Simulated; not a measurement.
A set of 12 reactions (ligand exchange), with CCSD(T)/CBS values in kJ/mol:

| reaction | ΔE |
| --- | --- |
| `BN([SiH3])[SiH2]Cl` + `NB(O)Cl` → `NB(Cl)O[SiH3]` + `BN[SiH2]Cl` | -40.1 |
| `[AlH2][NH][SiH2][SiH3]` + `FC1NCO1` → `FC1OCN1[SiH3]` + `[AlH2][NH][SiH3]` | -51.5 |
| `[AlH2][O]C=S` + `F/C=C\S` → `F/C=C/[S][AlH2]` + `OC=S` | 33.8 |
| `O=CB[TeH]` + CH₃SH → `CSB[TeH]` + `C=O` | -89.3 |
| `CB(N)O` + H₂Te → `CB(N)[TeH]` + H₂O | 56.8 |
| `O/C(S)=[CH]\[GeH3]` + CH₃SH → `C[S][GeH3]` + `C=C(O)S` | -46.7 |
| `N[BH][GeH3]` + `N=CO` → `NB/N=C/O` + GeH₄ | -69.0 |
| `[CH3][Al]([OH])[SeH]` + `O=C/C=C\O` → `[CH3][Al-]1([OH])[O]C=CC=[O+]1` + H₂Se | -128.9 |
| `[F][GeH]([AlH2])[SiH3]` + CH₃OH → `C[O][GeH]([F])[AlH2]` + SiH₄ | -29.7 |
| `C[Si](O)(F)F` + `BN` → `BN[Si](C)(O)F` + H–F | 98.9 |
| `CB[Si]1(N)C=N1` + H–F → `N[Si]1(F)C=N1` + `BC` | -138.7 |
| `C[O][AlH][Br]` + `BN` → `B[NH][AlH][O]C` + HBr | 99.7 |

Calculated with an electronic-structure code (gas phase, PBE0-D4/def2-TZVP geometries, no zero-point term in ΔE). CCSD(T)/CBS is the MP2 limit (def2-TZVPP, def2-QZVPP) plus CCSD(T) − MP2 in def2-TZVPP, frozen cores. This one scheme is used for every species. Double bonds are as drawn, so ΔE can hold a change between cis and trans. Functionals use def2-TZVPP. B3LYP here is the variant with VWN-RPA as its local correlation; programs differ in this. def2 core potentials past Kr. For Br, Ge, Se, Te outer-core shells are correlated without core-valence functions, which leaves a few kJ/mol of doubt a bond. Scalar relativity is left out up to krypton. One conformer a species, not always the lowest.

Task: Give the mean, mean absolute and largest difference (level minus CCSD(T)/CBS, kJ/mol) for: PBE-D4, PBE0-D4, B3LYP-D4, B2PLYP, PBE, r2SCAN, B3LYP, HF/def2-TZVPP, SCS-MP2/def2-TZVPP, HF/def2-QZVPP, MP2/def2-QZVPP, SCS-MP2/def2-QZVPP, MP2/CBS(def2), CCSD/CBS(def2). (Best estimate.)

Result: Computed: 
```
             level  mean  mean absolute  largest
            PBE-D4   6.3            9.8     33.9
           PBE0-D4   3.4            6.6     15.9
          B3LYP-D4   1.2            5.2     13.3
            B2PLYP   0.7            6.6     15.2
               PBE   7.7           10.5     28.4
            r2SCAN   1.7            5.3     13.1
             B3LYP   3.5            8.7     22.2
     HF/def2-TZVPP  -3.6           22.1    -51.4
SCS-MP2/def2-TZVPP  -2.8            6.1    -15.3
     HF/def2-QZVPP  -4.2           23.1    -53.5
    MP2/def2-QZVPP  -3.2            4.8     -9.8
SCS-MP2/def2-QZVPP  -3.1            5.4    -13.7
     MP2/CBS(def2)  -3.1            5.2    -10.0
    CCSD/CBS(def2)  -0.1            3.2     -9.5
```

The largest T1 diagnostic in the set is 0.018, for `O=C/C=C\O` (customary mark 0.02).

CCSD(T)/CBS is a level of theory with its own doubt, and the functionals carry their triple-zeta basis error, so these figures describe this set and don't rank the functionals.

Wall times of runs on species here (2 to 15 atoms): PBE-D4/def2-TZVPP single point (45 runs), 0.2 to 14 s each on 2 to 4 threads, plus one NVIDIA H100 GPU for 2 of the runs; B3LYP-D4/def2-TZVPP single point (45 runs), 0.25 to 16 s each on 2 to 4 threads, plus one NVIDIA H100 GPU for 2 of the runs; PBE0-D4/def2-TZVP relaxation (45 runs), 0.76 s to 5.3 min each on 2 to 4 threads, plus one NVIDIA H100 GPU for 2 of the runs; PBE0-D4/def2-TZVP vibrational analysis (37 runs), 0.8 s to 4.5 min each on 2 to 4 threads, plus one NVIDIA H100 GPU for one of the runs. They ran on various AMD EPYC, Arm Neoverse and Intel Xeon processors (where recorded). Some hosts and some GPUs were shared, and the program was a development build.
